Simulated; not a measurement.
CH$_{9}$B$_{2}$NSi (`BCB(N)[SiH3]`), relaxed with RKS PBE-D4/def2-SVP from a rough embedded geometry. The force threshold is 0.03 eV/Å; the program also tests the step.

The species carries charge 0 and has multiplicity 1.

Start:

```xyz
14

B     0.940   -1.650   -0.842
C    -0.268   -1.338    0.055
B    -0.539    0.206    0.100
N    -1.848    0.844   -0.555
Si    0.635    1.416    1.088
H     1.629   -0.797   -1.382
H     1.336   -2.762   -0.969
H    -0.111   -1.667    1.106
H    -1.138   -1.835   -0.414
H    -1.830    1.829   -0.478
H    -1.705    0.602   -1.627
H     0.139    2.830    0.981
H     2.036    1.324    0.482
H     0.724    0.996    2.455
```

Task: By how much does the energy fall, and how many steps does the optimiser take? (Estimate.)

Result: Computed: 1.50 eV, in 20 steps, 2 of them rejected.

Task: Which bonds change most? (Best estimate.)

Result: The calculation gave: B3–N4 from 1.597 to 1.403 Å; N4–H11 from 1.109 to 1.024 Å; B3–Si5 from 1.954 to 2.036 Å; Si5–H14 from 1.433 to 1.510 Å.

Task: Give the relaxed structure. (Best estimate.)

Result: the program gave:
```xyz
14

B     0.925   -1.599   -0.808
C    -0.303   -1.398    0.114
B    -0.509    0.192    0.039
N    -1.523    0.722   -0.772
Si    0.684    1.494    1.053
H     2.055   -1.388   -0.401
H     0.787   -1.906   -1.981
H    -0.069   -1.628    1.175
H    -1.224   -1.917   -0.222
H    -1.713    1.722   -0.853
H    -2.157    0.141   -1.328
H     0.139    2.905    1.001
H     2.078    1.542    0.476
H     0.830    1.119    2.508
```
